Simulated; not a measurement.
Results of a calculation; reference values are marked as such.
Fm52+, configuration [Kr] 4d10 4f2.

Level of theory: scalar-relativistic Kohn-Sham, PBE, spin-polarised, spherical densities, finite nucleus; open shells are filled with parallel spins first (spin-orbit coupling, left out, can overturn this in heavy ions); Fermi nuclear charge, rms radius 5.89 fm (estimated from 0.836 A^(1/3) + 0.57 fm) (a radial shooting solver on a logarithmic mesh with Libxc functionals).

Energy parts (hartree):
| part | energy |
|---|---|
| total | -32818.9453 |
| kinetic | 40491.9953 |
| electron-nucleus | -79869.6429 |
| Hartree | 7001.5992 |
| exchange-correlation | -442.8970 |

Orbitals (lengths in bohr, moments of r in powers of bohr; <r^-3> diverges for s and p1/2):
| orbital | occ. | eigenvalue (hartree) | <r^-3> | <1/r> |
|---|---|---|---|---|
| 1s down | 1 | -5333.024 | - | 143.7 |
| 1s up | 1 | -5333.023 | - | 143.7 |
| 2s up | 1 | -1106.304 | - | 33.95 |
| 2s down | 1 | -1106.298 | - | 33.95 |
| 2p up | 3 | -907.7779 | 68340 | 26.91 |
| 2p down | 3 | -907.7723 | 68340 | 26.91 |
| 3s up | 1 | -354.8685 | - | 12.48 |
| 3s down | 1 | -354.7181 | - | 12.48 |
| 3p up | 3 | -300.4981 | 17420 | 10.54 |
| 3p down | 3 | -300.3324 | 17440 | 10.55 |
| 3d up | 5 | -259.8374 | 1779 | 9.664 |
| 3d down | 5 | -259.7089 | 1781 | 9.669 |
| 4s up | 1 | -154.2024 | - | 5.795 |
| 4s down | 1 | -153.9954 | - | 5.790 |
| 4p up | 3 | -135.0743 | 5590 | 5.064 |
| 4p down | 3 | -134.8892 | 5578 | 5.059 |
| 4d up | 5 | -119.0795 | 558.5 | 4.660 |
| 4d down | 5 | -118.8928 | 556.9 | 4.655 |
| 4f up | 2 | -104.8399 | 138.9 | 4.378 |
| 4f down | 0 | -104.6063 | 138.7 | 4.375 |

The highest occupied level is 4f up at -2852.8 eV. Spin moment in Bohr magnetons: 2. The spin density at the nucleus is -71.1 e/bohr^3 (1s 0.2, 2s -18.6, 3s -185.4, 4s 132.7). The electron density at the nucleus is 1.366e+07 e/bohr^3 (large components only). For comparison, the ionisation energy in NIST's Atomic Spectra Database is 2850 eV (theoretical). In exact Kohn-Sham theory the highest level is minus the ionisation energy, but local and semilocal functionals leave it too shallow, through self-interaction and a potential that decays too fast; potentials with the right tail come closer. The density falls to 0.001 e/bohr^3 at r = 0.83 bohr.

Time and hardware: the run behind this took 0.22 s on one thread (processor not recorded).
